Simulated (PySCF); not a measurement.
A geometry optimisation, step by step.

In(THF)H3, C4H11InO.
Bonds: In1–O2, O2–C3, O2–C6, C3–C4, C4–C5, C5–C6. Hydrogens: H15, H16, H17 on In1; H7, H8 on C3; H9, H10 on C4; H11, H12 on C5; H13, H14 on C6.

Method: PBE0-D3(BJ)/def2-SVP geometry optimisation, gas phase, def2 core potentials past Kr (PySCF 2.14.0); density fitting, grid level 1; the optimiser is geomeTRIC in internal coordinates, started from a GFN2-xTB structure with every atom displaced at random (about 0.03 Å). The frame can shift and turn from step to step; on so coarse a grid that alone can change the energy by a few meV, and forces under 0.02 eV/Å are noise.

Step 0: E = -11534.5885 eV, largest atomic force 6.166 eV/Å
```
atom  x, y, z in Å  |  force x, y, z in eV/Å
In1     0.267    0.234   -2.402   -1.205   2.083  -0.494
O2      0.563    0.838   -0.153   -0.595   0.839  -0.400
C3      1.179   -0.209    0.512    6.077   0.966   0.405
C4      0.233   -1.127    1.043   -4.739  -0.620   2.073
C5     -1.147   -0.294    0.931    1.792   1.205   2.396
C6     -0.608    1.123    0.594   -2.100  -0.053  -0.682
H7      1.845    0.219    1.371   -0.996  -0.344  -1.139
H8      1.967   -0.667   -0.183   -1.053   0.506   0.584
H9      0.044   -2.001    0.477    0.196  -1.364  -1.007
H10     0.331   -1.462    2.103    0.455   0.390  -0.580
H11    -1.810   -0.640    0.183   -0.785  -0.688  -1.164
H12    -1.688   -0.257    1.912    0.221  -0.190  -0.628
H13    -1.357    1.727   -0.051    1.370  -0.768   0.862
H14    -0.379    1.687    1.523    0.212  -0.044  -0.349
H15     1.836    0.284   -2.835    1.516   0.041  -0.334
H16    -0.756    1.712   -2.725    0.393  -0.598   0.138
H17    -0.549   -1.168   -2.240   -0.760  -1.361   0.318
```

Step 1: E = -11535.4257 eV, largest atomic force 1.485 eV/Å
```
atom  x, y, z in Å  |  force x, y, z in eV/Å
In1     0.261    0.301   -2.470    0.082   0.001  -0.115
O2      0.556    0.842   -0.155   -0.246  -0.078  -0.194
C3      1.217   -0.205    0.525    1.242   0.003   0.267
C4      0.154   -1.132    1.062   -1.460  -0.223   0.152
C5     -1.161   -0.278    0.993    0.778   0.141   0.035
C6     -0.623    1.101    0.598   -0.242  -0.125   0.015
H7      1.840    0.227    1.337   -0.274   0.047   0.026
H8      1.951   -0.654   -0.162   -0.221  -0.118  -0.129
H9      0.000   -2.043    0.465    0.275   0.069  -0.082
H10     0.322   -1.451    2.097    0.305   0.009   0.043
H11    -1.845   -0.664    0.225   -0.002  -0.017  -0.008
H12    -1.687   -0.245    1.957   -0.054  -0.021  -0.043
H13    -1.299    1.688   -0.031   -0.076   0.118  -0.080
H14    -0.346    1.697    1.483    0.003   0.040   0.053
H15     1.965    0.385   -2.891   -0.241  -0.088   0.085
H16    -0.769    1.670   -2.723   -0.064   0.110  -0.058
H17    -0.567   -1.241   -2.249    0.195   0.133   0.032
```

Step 2: E = -11535.4928 eV, largest atomic force 0.367 eV/Å
```
atom  x, y, z in Å  |  force x, y, z in eV/Å
In1     0.256    0.328   -2.490   -0.044   0.104   0.021
O2      0.552    0.826   -0.159   -0.011  -0.109  -0.129
C3      1.228   -0.218    0.536    0.169   0.058   0.032
C4      0.133   -1.134    1.074   -0.305  -0.198   0.054
C5     -1.150   -0.274    1.001    0.137  -0.087  -0.081
C6     -0.629    1.098    0.591    0.112  -0.025   0.023
H7      1.824    0.223    1.350   -0.022   0.102   0.092
H8      1.934   -0.691   -0.158   -0.046  -0.054  -0.099
H9      0.024   -2.047    0.468    0.042   0.114   0.003
H10     0.347   -1.453    2.103    0.072  -0.007   0.038
H11    -1.833   -0.669    0.233    0.010   0.034   0.069
H12    -1.685   -0.237    1.958   -0.086  -0.003   0.022
H13    -1.302    1.683   -0.046   -0.064   0.032  -0.044
H14    -0.350    1.704    1.470   -0.009   0.036   0.012
H15     1.953    0.377   -2.880   -0.092  -0.025   0.009
H16    -0.790    1.700   -2.749    0.048  -0.016  -0.032
H17    -0.541   -1.216   -2.242    0.091   0.043   0.010
```

Step 3: E = -11535.5043 eV, largest atomic force 0.177 eV/Å
```
atom  x, y, z in Å  |  force x, y, z in eV/Å
In1     0.254    0.353   -2.503   -0.033   0.065   0.044
O2      0.551    0.811   -0.168   -0.048  -0.170  -0.006
C3      1.228   -0.229    0.540   -0.022   0.061   0.002
C4      0.125   -1.141    1.093    0.129  -0.060   0.025
C5     -1.148   -0.280    1.014   -0.041  -0.014  -0.030
C6     -0.628    1.088    0.584    0.053   0.068  -0.020
H7      1.818    0.232    1.352    0.001  -0.005  -0.016
H8      1.918   -0.716   -0.161    0.005  -0.006   0.016
H9      0.027   -2.053    0.487   -0.024   0.034  -0.007
H10     0.360   -1.454    2.121   -0.018   0.009  -0.008
H11    -1.834   -0.680    0.253   -0.002   0.017   0.024
H12    -1.691   -0.231    1.968   -0.018   0.013  -0.008
H13    -1.306    1.666   -0.058   -0.018  -0.019   0.018
H14    -0.348    1.708    1.455   -0.012   0.008  -0.010
H15     1.943    0.394   -2.893    0.025  -0.012  -0.015
H16    -0.777    1.725   -2.775   -0.003   0.027  -0.018
H17    -0.521   -1.194   -2.251    0.026  -0.015   0.011
```

Step 4: E = -11535.5070 eV, largest atomic force 0.117 eV/Å
```
atom  x, y, z in Å  |  force x, y, z in eV/Å
In1     0.253    0.367   -2.507   -0.024   0.072   0.022
O2      0.547    0.797   -0.174   -0.028  -0.113  -0.010
C3      1.228   -0.235    0.541   -0.090   0.044   0.003
C4      0.127   -1.145    1.104    0.111   0.035   0.002
C5     -1.147   -0.282    1.020   -0.036  -0.003   0.016
C6     -0.629    1.082    0.579    0.035   0.028  -0.003
H7      1.818    0.235    1.347    0.019  -0.014  -0.013
H8      1.916   -0.730   -0.159    0.013   0.006   0.019
H9      0.026   -2.057    0.500   -0.023  -0.004  -0.009
H10     0.365   -1.452    2.133   -0.026   0.001  -0.008
H11    -1.836   -0.686    0.264   -0.001  -0.006  -0.004
H12    -1.693   -0.224    1.972    0.008   0.000  -0.002
H13    -1.312    1.653   -0.065    0.003  -0.015   0.005
H14    -0.349    1.711    1.444   -0.002   0.004  -0.010
H15     1.942    0.404   -2.901    0.025  -0.004  -0.013
H16    -0.773    1.745   -2.784    0.013  -0.009  -0.001
H17    -0.511   -1.184   -2.256    0.003  -0.020   0.006
```

Step 5: E = -11535.5091 eV, largest atomic force 0.087 eV/Å
```
atom  x, y, z in Å  |  force x, y, z in eV/Å
In1     0.256    0.387   -2.515    0.025   0.019  -0.006
O2      0.540    0.779   -0.183   -0.016  -0.055  -0.001
C3      1.225   -0.243    0.541   -0.058   0.006   0.007
C4      0.128   -1.148    1.119    0.047   0.069  -0.024
C5     -1.147   -0.286    1.032   -0.031   0.019   0.024
C6     -0.632    1.073    0.571   -0.010   0.009   0.015
H7      1.817    0.237    1.339    0.020  -0.006  -0.003
H8      1.911   -0.745   -0.155    0.013   0.004   0.009
H9      0.020   -2.063    0.521   -0.001  -0.027   0.000
H10     0.368   -1.445    2.149   -0.008  -0.012  -0.003
H11    -1.839   -0.699    0.285   -0.003  -0.010  -0.016
H12    -1.690   -0.217    1.985    0.021  -0.001   0.004
H13    -1.321    1.633   -0.076    0.009  -0.005  -0.005
H14    -0.349    1.714    1.426    0.000   0.001  -0.002
H15     1.946    0.422   -2.913    0.006   0.001  -0.004
H16    -0.761    1.770   -2.791   -0.003  -0.002   0.008
H17    -0.498   -1.171   -2.274   -0.012  -0.010  -0.002
```

Step 6: E = -11535.5100 eV, largest atomic force 0.044 eV/Å
```
atom  x, y, z in Å  |  force x, y, z in eV/Å
In1     0.260    0.397   -2.522    0.031  -0.005  -0.014
O2      0.534    0.768   -0.189   -0.016  -0.014  -0.004
C3      1.221   -0.247    0.540   -0.008   0.003   0.012
C4      0.128   -1.149    1.127   -0.008   0.040  -0.018
C5     -1.149   -0.288    1.040   -0.003   0.005   0.006
C6     -0.636    1.068    0.566   -0.009   0.004   0.018
H7      1.817    0.238    1.333    0.005  -0.001  -0.004
H8      1.908   -0.753   -0.152    0.001   0.001   0.001
H9      0.017   -2.067    0.535    0.004  -0.015   0.004
H10     0.371   -1.440    2.158   -0.001  -0.012   0.001
H11    -1.844   -0.706    0.299    0.000  -0.007  -0.006
H12    -1.687   -0.212    1.995    0.017  -0.001   0.005
H13    -1.326    1.622   -0.083    0.007  -0.003  -0.008
H14    -0.350    1.717    1.414    0.000   0.002  -0.001
H15     1.952    0.433   -2.919   -0.006   0.004   0.002
H16    -0.754    1.783   -2.789   -0.003  -0.005   0.009
H17    -0.492   -1.165   -2.294   -0.011   0.003  -0.005
```

Step 7: E = -11535.5107 eV, largest atomic force 0.032 eV/Å
```
atom  x, y, z in Å  |  force x, y, z in eV/Å
In1     0.267    0.405   -2.530    0.024  -0.019  -0.010
O2      0.528    0.758   -0.194   -0.016   0.007  -0.002
C3      1.218   -0.250    0.540    0.029   0.000   0.003
C4      0.128   -1.149    1.134   -0.025   0.001  -0.002
C5     -1.150   -0.289    1.048    0.005  -0.004  -0.009
C6     -0.640    1.064    0.562    0.002   0.003   0.010
H7      1.816    0.240    1.328   -0.004   0.004   0.002
H8      1.904   -0.759   -0.151   -0.005  -0.004  -0.004
H9      0.015   -2.071    0.548    0.006   0.001   0.002
H10     0.373   -1.437    2.166    0.004  -0.005   0.001
H11    -1.849   -0.714    0.314   -0.002   0.001   0.005
H12    -1.680   -0.207    2.007    0.004   0.002   0.004
H13    -1.332    1.612   -0.090    0.000  -0.001  -0.006
H14    -0.353    1.719    1.404   -0.003   0.002   0.000
H15     1.960    0.443   -2.921   -0.007   0.006   0.004
H16    -0.747    1.793   -2.786   -0.004   0.000   0.005
H17    -0.488   -1.160   -2.319   -0.007   0.009  -0.004
```

Step 8: E = -11535.5111 eV, largest atomic force 0.026 eV/Å
```
atom  x, y, z in Å  |  force x, y, z in eV/Å
In1     0.273    0.408   -2.535    0.011  -0.014  -0.003
O2      0.524    0.753   -0.196   -0.012   0.010   0.000
C3      1.216   -0.252    0.539    0.026   0.003  -0.001
C4      0.128   -1.149    1.138   -0.018  -0.016   0.008
C5     -1.151   -0.290    1.054    0.009  -0.008  -0.010
C6     -0.643    1.061    0.560    0.009   0.003   0.000
H7      1.816    0.241    1.325   -0.006   0.003   0.001
H8      1.902   -0.762   -0.151   -0.005  -0.003  -0.002
H9      0.014   -2.073    0.555    0.002   0.007  -0.002
H10     0.376   -1.435    2.169    0.002  -0.001   0.000
H11    -1.853   -0.718    0.324   -0.003   0.002   0.007
H12    -1.676   -0.204    2.015   -0.001   0.002   0.001
H13    -1.337    1.605   -0.095   -0.002  -0.002  -0.002
H14    -0.355    1.721    1.398   -0.003   0.002   0.000
H15     1.967    0.451   -2.920   -0.003   0.004   0.003
H16    -0.743    1.797   -2.782   -0.003   0.001   0.001
H17    -0.485   -1.156   -2.337   -0.004   0.007  -0.002
```

Step 9: E = -11535.5113 eV, largest atomic force under 0.02 eV/Å
```
atom  x, y, z in Å  |  force x, y, z in eV/Å
In1     0.277    0.409   -2.537    0.001  -0.004   0.001
O2      0.521    0.751   -0.198   -0.005   0.004   0.003
C3      1.215   -0.252    0.539    0.011   0.001  -0.004
C4      0.128   -1.149    1.139   -0.004  -0.012   0.008
C5     -1.151   -0.291    1.057    0.003  -0.003  -0.005
C6     -0.645    1.060    0.559    0.008   0.000  -0.004
H7      1.815    0.243    1.323   -0.003   0.002   0.001
H8      1.900   -0.764   -0.151   -0.001  -0.001   0.000
H9      0.014   -2.074    0.557    0.000   0.006  -0.004
H10     0.378   -1.435    2.171    0.000   0.001  -0.001
H11    -1.855   -0.721    0.331   -0.003   0.001   0.005
H12    -1.673   -0.203    2.020   -0.002   0.001   0.000
H13    -1.340    1.601   -0.097   -0.002  -0.001   0.000
H14    -0.358    1.723    1.395   -0.003   0.001   0.000
H15     1.971    0.456   -2.917    0.001   0.002   0.002
H16    -0.740    1.799   -2.782   -0.001   0.000  -0.002
H17    -0.484   -1.154   -2.348   -0.001   0.002   0.000
```

**Question.** Summarise the path.

**Answer.** The energy falls by 21.28 kcal/mol from step 0 to step 9; nine tenths of that is first reached at step 1. It falls at every step. The largest force goes from 6.166 to under 0.02 eV/Å. Among the bonds In1–H17 changes most, from 1.631 to 1.749 Å; the atoms move by 0.135 Å rms after alignment.

What follows is the cost of the whole optimisation. The run took 2.0 min on one thread, Arm Neoverse V1 (aarch64), on a shared host, and the process peaked at 0.62 GiB of memory.
